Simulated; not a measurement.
Reaction (ligand exchange at a B–C bond): `B/C=C(\F)C=C` + `NCS` → `BNCS` + `C=CC(=C)F`

Gas-phase electronic energies from the program, PBE0-D4/def2-TZVP geometries. CCSD(T)/CBS adds triple-zeta CCSD(T) − MP2 to the extrapolated MP2 energy (def2 sets, frozen cores). Functionals use def2-TZVPP. B3LYP here is the variant with VWN-RPA as its local correlation; programs differ in this. One conformer a species, not always the lowest.

Task: Is it downhill or uphill in electronic energy at CCSD(T)/CBS, and by how much? (An estimate is asked.)

Result: Computed: Downhill: ΔE = -1.28 eV.

Task: What do these levels give: B3LYP-D4, ωB97X-V, HF/def2-TZVPP, CCSD(T)/def2-TZVPP, MP2/CBS(def2), CCSD/CBS(def2)? (Estimate.)

Result: The calculation gave: B3LYP-D4 -1.27, ωB97X-V -1.26, HF/def2-TZVPP -1.20, CCSD(T)/def2-TZVPP -1.29, MP2/CBS(def2) -1.26, CCSD/CBS(def2) -1.27 eV.

Largest T1 diagnostic among the species: 0.013.

In def2-TZVPP, CCSD(T) changes the Hartree–Fock value by −0.09 eV (the triples alone add −0.00 eV) and MP2 changes it by −0.07 eV.

Wall times of runs on species here (8 to 12 atoms): PBE0-D4/def2-TZVPP single point (4 runs), 1.8 to 4.1 s each; PBE0-D4/def2-TZVP vibrational analysis (3 runs), 53 s to 2.9 min each. They ran on 2 to 4 threads of various Arm Neoverse and Intel Xeon processors. The hosts were shared with other jobs. The program was a development build.
